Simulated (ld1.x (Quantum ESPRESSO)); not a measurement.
## At: excitation energies, all-electron against TM

- Element: astatine
- Generator: ld1.x (Quantum ESPRESSO) 7.5
- Type: norm-conserving Troullier–Martins (Kleinman–Bylander form)
- Functional: PBEsol
- Relativity: scalar-relativistic
- Frozen core: [Xe] 4f14
- Valence charge: 17
- Reference configuration: 5d10 6s2 6p4 (charge +1)
- Partial waves: 6s (bound): rc 1.60 bohr; 6p (bound): rc 2.00 bohr; 5d (bound): rc 1.26 bohr
- Local potential: the d channel
- Core correction: a·sin(br)/r model core inside 0.90 bohr

Energies are relative to the spin-unpolarised reference configuration 5d10 6s2 6p4; without spin polarisation the order of configurations can differ from experiment.

```tsv
valence configuration	charge	ΔE all-electron (eV)	error AE − PS (meV)
5d10 6s2 6p5	0	-10.519	+1.2
5d10 6s2 6p3	+2	18.756	-14
5d10 6s2 6p2	+3	46.452	-36
5d10 6s2 6p5.3	-0.3	-12.202	-0.4
5d10 6s2 6p1	+4	83.636	-5547
5d10 6s1 6p5	+1	13.577	-14
5d9 6s2 6p6	0	24.186	-369
```

These tests converged, but a pseudo level misses the all-electron one widely, so the file describes the atom poorly there or has found another state: 5d10 6s2 6p1: 5d by 12.0 eV (a node warning on the way). ld1.x printed “convergence not achieved” for 1 of the counted tests; its residual had stalled under 1e-8, short of the target of 1e-14.

Note: ghost states, extra bound levels that the all-electron valence spectrum of the same l lacks: s at -116.9 eV, p at -38.3 eV. A true bound ghost makes a file unfit for plane-wave use.

Timing: the calculation behind this took 2.6 s on one thread (processor not recorded).
